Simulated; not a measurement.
Ionisation ladder of actinium, from Ac22+ to Ac43+. Each ion is in the ground configuration listed by NIST, and IE = E(next ion) - E(this ion). All-electron calculation, scalar-relativistic Kohn-Sham, BLYP, spin-polarised, spherical densities, finite nucleus; open shells are filled with parallel spins first (spin-orbit coupling, left out, can overturn this in heavy ions); Fermi nuclear charge, rms radius 5.6697 fm. Program: a radial shooting solver on a logarithmic mesh with Libxc functionals.

[
 {"species": "Ac22+", "configuration": "[Kr] 4d10 4f14 5s2 5p5", "E (hartree)": "-25512.5097", "IE, Delta-SCF (eV)": "635.10", "<r> HOMO (bohr)": "0.736", "IE, NIST (eV)": "640", "kind": "theory", "error (eV)": "-4.9"},
 {"species": "Ac23+", "configuration": "[Kr] 4d10 4f14 5s2 5p4", "E (hartree)": "-25489.1703", "IE, Delta-SCF (eV)": "664.77", "<r> HOMO (bohr)": "0.730", "IE, NIST (eV)": "670", "kind": "theory", "error (eV)": "-5.2"},
 {"species": "Ac24+", "configuration": "[Kr] 4d10 4f14 5s2 5p3", "E (hartree)": "-25464.7403", "IE, Delta-SCF (eV)": "701.67", "<r> HOMO (bohr)": "0.724", "IE, NIST (eV)": "710", "kind": "theory", "error (eV)": "-8.3"},
 {"species": "Ac25+", "configuration": "[Kr] 4d10 4f14 5s2 5p2", "E (hartree)": "-25438.9545", "IE, Delta-SCF (eV)": "732.43", "<r> HOMO (bohr)": "0.719", "IE, NIST (eV)": "780", "kind": "theory", "error (eV)": "-47.6"},
 {"species": "Ac26+", "configuration": "[Kr] 4d10 4f14 5s2 5p1", "E (hartree)": "-25412.0381", "IE, Delta-SCF (eV)": "763.12", "<r> HOMO (bohr)": "0.713", "IE, NIST (eV)": "820", "kind": "theory", "error (eV)": "-56.9"},
 {"species": "Ac27+", "configuration": "[Kr] 4d10 4f14 5s2", "E (hartree)": "-25383.9939", "IE, Delta-SCF (eV)": "899.62", "<r> HOMO (bohr)": "0.655", "IE, NIST (eV)": "920", "kind": "theory", "error (eV)": "-20.4"},
 {"species": "Ac28+", "configuration": "[Kr] 4d10 4f14 5s1", "E (hartree)": "-25350.9336", "IE, Delta-SCF (eV)": "936.17", "<r> HOMO (bohr)": "0.651", "IE, NIST (eV)": "950", "kind": "theory", "error (eV)": "-13.8"},
 {"species": "Ac29+", "configuration": "[Kr] 4d10 4f14", "E (hartree)": "-25316.5301", "IE, Delta-SCF (eV)": "1091.0", "<r> HOMO (bohr)": "0.361", "IE, NIST (eV)": "1030", "kind": "theory", "error (eV)": "+61.0"},
 {"species": "Ac30+", "configuration": "[Kr] 4d10 4f13", "E (hartree)": "-25276.4382", "IE, Delta-SCF (eV)": "1149.5", "<r> HOMO (bohr)": "0.357", "IE, NIST (eV)": "1100", "kind": "theory", "error (eV)": "+49.5"},
 {"species": "Ac31+", "configuration": "[Kr] 4d10 4f12", "E (hartree)": "-25234.1962", "IE, Delta-SCF (eV)": "1209.0", "<r> HOMO (bohr)": "0.353", "IE, NIST (eV)": "1170", "kind": "theory", "error (eV)": "+39.0"},
 {"species": "Ac32+", "configuration": "[Kr] 4d10 4f11", "E (hartree)": "-25189.7660", "IE, Delta-SCF (eV)": "1269.6", "<r> HOMO (bohr)": "0.349", "IE, NIST (eV)": "1240", "kind": "theory", "error (eV)": "+29.6"},
 {"species": "Ac33+", "configuration": "[Kr] 4d10 4f10", "E (hartree)": "-25143.1101", "IE, Delta-SCF (eV)": "1331.1", "<r> HOMO (bohr)": "0.345", "IE, NIST (eV)": "1310", "kind": "theory", "error (eV)": "+21.1"},
 {"species": "Ac34+", "configuration": "[Kr] 4d10 4f9", "E (hartree)": "-25094.1923", "IE, Delta-SCF (eV)": "1393.6", "<r> HOMO (bohr)": "0.341", "IE, NIST (eV)": "1380", "kind": "theory", "error (eV)": "+13.6"},
 {"species": "Ac35+", "configuration": "[Kr] 4d10 4f8", "E (hartree)": "-25042.9768", "IE, Delta-SCF (eV)": "1457.1", "<r> HOMO (bohr)": "0.337", "IE, NIST (eV)": "1460", "kind": "theory", "error (eV)": "-2.9"},
 {"species": "Ac36+", "configuration": "[Kr] 4d10 4f7", "E (hartree)": "-24989.4291", "IE, Delta-SCF (eV)": "1537.4", "<r> HOMO (bohr)": "0.333", "IE, NIST (eV)": "1530", "kind": "theory", "error (eV)": "+7.4"},
 {"species": "Ac37+", "configuration": "[Kr] 4d10 4f6", "E (hartree)": "-24932.9306", "IE, Delta-SCF (eV)": "1603.8", "<r> HOMO (bohr)": "0.329", "IE, NIST (eV)": "1610", "kind": "theory", "error (eV)": "-6.2"},
 {"species": "Ac38+", "configuration": "[Kr] 4d10 4f5", "E (hartree)": "-24873.9918", "IE, Delta-SCF (eV)": "1671.2", "<r> HOMO (bohr)": "0.326", "IE, NIST (eV)": "1680", "kind": "theory", "error (eV)": "-8.8"},
 {"species": "Ac39+", "configuration": "[Kr] 4d10 4f4", "E (hartree)": "-24812.5773", "IE, Delta-SCF (eV)": "1739.5", "<r> HOMO (bohr)": "0.323", "IE, NIST (eV)": "1750", "kind": "theory", "error (eV)": "-10.5"},
 {"species": "Ac40+", "configuration": "[Kr] 4d10 4f3", "E (hartree)": "-24748.6527", "IE, Delta-SCF (eV)": "1808.7", "<r> HOMO (bohr)": "0.320", "IE, NIST (eV)": "1820", "kind": "theory", "error (eV)": "-11.3"},
 {"species": "Ac41+", "configuration": "[Kr] 4d10 4f2", "E (hartree)": "-24682.1840", "IE, Delta-SCF (eV)": "1878.8", "<r> HOMO (bohr)": "0.317", "IE, NIST (eV)": "1900", "kind": "theory", "error (eV)": "-21.2"},
 {"species": "Ac42+", "configuration": "[Kr] 4d10 4f1", "E (hartree)": "-24613.1385", "IE, Delta-SCF (eV)": "1949.8", "<r> HOMO (bohr)": "0.314", "IE, NIST (eV)": "1970", "kind": "theory", "error (eV)": "-20.2"},
 {"species": "Ac43+", "configuration": "[Kr] 4d10", "E (hartree)": "-24541.4842", "IE, Delta-SCF (eV)": "2317.8", "<r> HOMO (bohr)": "0.335", "IE, NIST (eV)": "2298", "kind": "theory", "error (eV)": "+19.8"}
]

Reference values: NIST Atomic Spectra Database (exp. = measured, semi-emp. = semi-empirical, theory = theoretical value adopted there). The ionisation energy per charge of the ion left behind rises most, in proportion, at Ac43+ ([Kr] 4d10), from 45.345 to 52.678 eV. Open shells are spherical and high-spin; term and fine-structure splittings are not resolved. Spin-orbit splitting is averaged out at the scalar-relativistic level.

Timing: 23 timed runs behind this took 0.18 to 0.25 s of wall time each (median 0.2 s), on one thread (processor not recorded).
